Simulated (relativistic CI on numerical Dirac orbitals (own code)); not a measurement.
# Line list: Forbidden lines, Bh49+

Calculated at this level of theory: Dirac-Coulomb-Breit CI, orbitals from a KLI potential per configuration, QED by a radiative potential, unscaled Slater integrals (own radial code, finite nucleus).

Configurations in the expansion (outside the closed core [Ar] 3d10): 4s2 4p6 4d10 4f12, 4s2 4p6 4d9 4f13, 4s2 4p6 4d10 4f11 5s, 4s2 4p6 4d8 4f14, 4s2 4p6 4d10 4f10 5s2, 4s2 4p6 4d10 4f11 5p, 4s2 4p5 4d10 4f13, 4s2 4p6 4d10 4f10 5s 5p, 4s2 4p6 4d9 4f12 5s, 4s2 4p6 4d10 4f11 5d, 4s2 4p6 4d9 4f11 5s2, 4s2 4p6 4d10 4f10 5p2, 4s2 4p4 4d10 4f14, 4s2 4p6 4d10 4f10 5s 5d, 4s 4p6 4d10 4f13, 4s2 4p6 4d8 4f13 5s, 4s2 4p6 4d10 4f11 5f, 4s2 4p6 4d9 4f12 5p, 4s2 4p5 4d9 4f14, 4s2 4p6 4d10 4f11 6s, 4s2 4p6 4d10 4f11 5g, 4s2 4p6 4d10 4f11 6p, 4s2 4p6 4d8 4f13 5d, 4s2 4p5 4d10 4f12 5s, 4p6 4d10 4f14, 4s2 4p6 4d10 4f11 6d, 4s 4p6 4d9 4f14, 4s2 4p6 4d10 4f11 7s, 4s2 4p4 4d10 4f13 5s, 4s 4p5 4d10 4f14, 4s 4p6 4d10 4f12 5s, 4s 4p5 4d10 4f13 5s, 4p6 4d10 4f13 5s, 4s 4p6 4d10 4f12 6s, 4p6 4d10 4f13 5p. Levels of other configurations are missing.

```
λ vac (Å)                            Lower                             Upper  Type   A (s⁻¹)  E lower (eV)  E upper (eV)
   15.382       4s2 4p6 4d10 4f12 1D_2 [3]  4s2 4p6 4d10 4f10 5s2 3F_4 [359]    E2  1.58e+05         9.544       815.561
   305.56  4s2 4p6 4d10 4f11 5s 5I°_7 [26]   4s2 4p6 4d10 4f11 5s 3K°_7 [72]    M1  6.44e+04       417.811       458.388
   309.30       4s2 4p6 4d10 4f12 3H_6 [1]        4s2 4p6 4d10 4f12 1I_6 [9]    M1  6.99e+04         0.000        40.086
   321.56      4s2 4p6 4d10 4f12 3P_1 [10]       4s2 4p6 4d10 4f12 1S_0 [13]    M1  6.84e+05        43.069        81.626
   336.23  4s2 4p6 4d10 4f11 5s 5I°_8 [14]   4s2 4p6 4d10 4f11 5s 3K°_8 [35]    M1  1.66e+05       389.054       425.928
   338.18  4s2 4p6 4d10 4f11 5s 3K°_8 [35]   4s2 4p6 4d10 4f11 5s 1L°_8 [75]    M1  1.50e+05       425.928       462.591
   353.20  4s2 4p6 4d10 4f11 5s 3K°_7 [36]   4s2 4p6 4d10 4f11 5s 3L°_7 [74]    M1  1.42e+05       427.057       462.161
   364.02       4s2 4p6 4d10 4f12 3F_3 [7]       4s2 4p6 4d10 4f12 1D_2 [12]    M1  3.11e+05        31.711        65.771
   369.82       4s2 4p6 4d10 4f12 1D_2 [3]       4s2 4p6 4d10 4f12 3P_1 [10]    M1  1.25e+05         9.544        43.069
   381.97  4s2 4p6 4d10 4f11 5s 3K°_8 [35]   4s2 4p6 4d10 4f11 5s 3K°_7 [72]    M1  1.44e+05       425.928       458.388
   392.24  4s2 4p6 4d10 4f11 5s 5I°_7 [26]   4s2 4p6 4d10 4f11 5s 5I°_6 [61]    M1  5.53e+05       417.811       449.420
   397.73  4s2 4p6 4d10 4f11 5s 3H°_6 [18]   4s2 4p6 4d10 4f11 5s 5G°_5 [38]    M1  2.17e+05       397.362       428.535
   403.75       4s2 4p6 4d10 4f12 3H_5 [5]       4s2 4p6 4d10 4f12 3H_4 [11]    M1  3.44e+05        28.519        59.228
   406.66  4s2 4p6 4d10 4f11 5s 3G°_5 [16]   4s2 4p6 4d10 4f11 5s 5F°_4 [31]    M1  2.43e+05       395.099       425.587
   407.96  4s2 4p6 4d10 4f11 5s 5I°_6 [27]   4s2 4p6 4d10 4f11 5s 5I°_5 [60]    M1  5.27e+05       418.883       449.274
   416.13       4s2 4p6 4d10 4f12 3F_4 [2]        4s2 4p6 4d10 4f12 3F_3 [7]    M1  2.15e+05         1.917        31.711
   426.05       4s2 4p6 4d10 4f12 3F_4 [2]        4s2 4p6 4d10 4f12 1G_4 [6]    M1  1.29e+05         1.917        31.018
   428.64       4s2 4p6 4d10 4f12 1D_2 [3]        4s2 4p6 4d10 4f12 3P_2 [8]    M1  1.74e+05         9.544        38.469
   431.14  4s2 4p6 4d10 4f11 5s 5I°_8 [14]   4s2 4p6 4d10 4f11 5s 5I°_7 [26]    M1  3.53e+05       389.054       417.811
   431.99  4s2 4p6 4d10 4f11 5s 3L°_9 [48]   4s2 4p6 4d10 4f11 5s 1L°_8 [75]    M1  1.24e+05       433.890       462.591
   434.74       4s2 4p6 4d10 4f12 3H_6 [1]        4s2 4p6 4d10 4f12 3H_5 [5]    M1  2.97e+05         0.000        28.519
   438.23  4s2 4p6 4d10 4f11 5s 3D°_3 [22]   4s2 4p6 4d10 4f11 5s 5D°_4 [50]    M1  8.29e+04       406.017       434.309
   439.51       4s2 4p6 4d10 4f12 1G_4 [6]       4s2 4p6 4d10 4f12 3H_4 [11]    M1  8.04e+04        31.018        59.228
   440.09  4s2 4p6 4d10 4f11 5s 3G°_5 [16]   4s2 4p6 4d10 4f11 5s 5F°_5 [28]    M1  1.63e+05       395.099       423.271
   454.12       4s2 4p6 4d10 4f12 3P_2 [8]       4s2 4p6 4d10 4f12 1D_2 [12]    M1  1.33e+05        38.469        65.771
   457.01  4s2 4p6 4d10 4f11 5s 3H°_6 [18]   4s2 4p6 4d10 4f11 5s 5G°_6 [30]    M1  7.73e+04       397.362       424.492
   457.19  4s2 4p6 4d10 4f11 5s 3I°_7 [15]   4s2 4p6 4d10 4f11 5s 5I°_6 [27]    M1  3.36e+05       391.764       418.883
   479.91  4s2 4p6 4d10 4f11 5s 3F°_4 [24]   4s2 4p6 4d10 4f11 5s 3F°_3 [54]    M1  1.70e+05       409.753       435.588
   504.92  4s2 4p6 4d10 4f11 5s 3F°_4 [24]   4s2 4p6 4d10 4f11 5s 5D°_4 [50]    M1  6.00e+04       409.753       434.309
   559.31       4s2 4p6 4d10 4f12 1D_2 [3]        4s2 4p6 4d10 4f12 3F_3 [7]    M1  2.72e+04         9.544        31.711
```

Terms are leading LS components. Brackets give the number of a level in order of energy, since labels repeat. The list gives strong lines, with weight on those to low levels, among the lowest 400 of 9972 levels, so that lines to higher ones, which can be the strongest, are missing. Levels whose partners in the same complex of configurations lie outside the list can be far off, and so can their lines. Rates are taken at the computed energies, electric ones in the length gauge.

At this charge energies of transitions that change n are usually good to better than 1 %, and those within a shell (Δn = 0) to a few per cent.

LS names give the leading component of a level, which can be under half, so a name can repeat, a term be missing and a line seem to break the LS rules.

The run behind this took 23 s of wall time on one thread (processor not recorded).
